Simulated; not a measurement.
`C[O][In]([SH])[Cl]` + HCl → `C[O][In]([Cl])[Cl]` + H₂S at 500 K and 1 bar (ligand exchange at the In–S bond).

Computed with an electronic-structure code on PBE0-D4/def2-TZVP structures; ΔE is electronic, products minus reactants. CCSD(T)/CBS adds triple-zeta CCSD(T) − MP2 to the extrapolated MP2 energy (def2 sets, frozen cores). This one scheme is used for every species. def2 core potentials past Kr. For In outer-core shells are correlated without core-valence functions, which leaves a few kJ/mol of doubt a bond. One conformer a species, not always the lowest.

```
             species  CCSD(T)/CBS energy (Eh)  H − E (kJ/mol)  S (J/(mol·K))
`C[O][In]([SH])[Cl]`              -1163.08798           186.3          479.5
                 HCl               -460.38127            32.5          201.9
`C[O][In]([Cl])[Cl]`              -1224.50245           160.5          460.6
                 H₂S               -398.97279            57.0          224.0
```

H − E and S are ideal-gas, rigid-rotor, harmonic terms from PBE0-D4/def2-TZVP, for one conformer and one mirror image of each species. 1 Eh = 2625.50 kJ/mol, R = 8.31446 J/(mol·K).

Problem. By hand: ΔE, ΔH, ΔS and ΔG.

Solution. ΔE = (-1224.50245) + (-398.97279) − (-1163.08798) − (-460.38127) = -0.00599 Eh = -15.7 kJ/mol. Δ(H − E) = 160.5 + 57.0 − 186.3 − 32.5 = -1.3, so ΔH = -17.0 kJ/mol. ΔS = 460.6 + 224.0 − 479.5 − 201.9 = 3.2 J/(mol·K). ΔG = -17.0 − 500 × (3.2)/1000 = -18.6 kJ/mol.

Problem. By hand: the equilibrium constant, and the temperature at which ΔG would vanish if ΔH and ΔS stayed fixed.

Solution. log₁₀ K = −ΔG/(RT ln 10) = 1.9. ΔH and −TΔS have one sign here, so there is no such temperature. One of them is within its doubt of zero, so this could turn.

The number of gas molecules stays the same, so ΔS is small and ΔH decides. A doubt of 5 kJ/mol in ΔE shifts log₁₀ K by 0.5 here. Other conformers and mirror images would add mixing entropy, several J/(mol·K) or more a flexible species. Modes under 60 cm⁻¹, often nearly free rotors, make the harmonic entropy too high. These are equilibria of isolated gas molecules and say nothing of rates. Largest T1 diagnostic: 0.015 (customary marks: 0.02 for closed shells, 0.045 for open ones).

Wall times of runs on species here (2 to 9 atoms): PBE0-D4/def2-TZVP relaxation (4 runs), 0.6 s to 1.9 min each; PBE0-D4/def2-TZVP vibrational analysis (4 runs), 1.5 s to 2.9 min each. They ran on 2 to 4 threads of Arm Neoverse V1 or Arm Neoverse V2 (where recorded). Some hosts were shared, so the times are rough. The program was a development build.
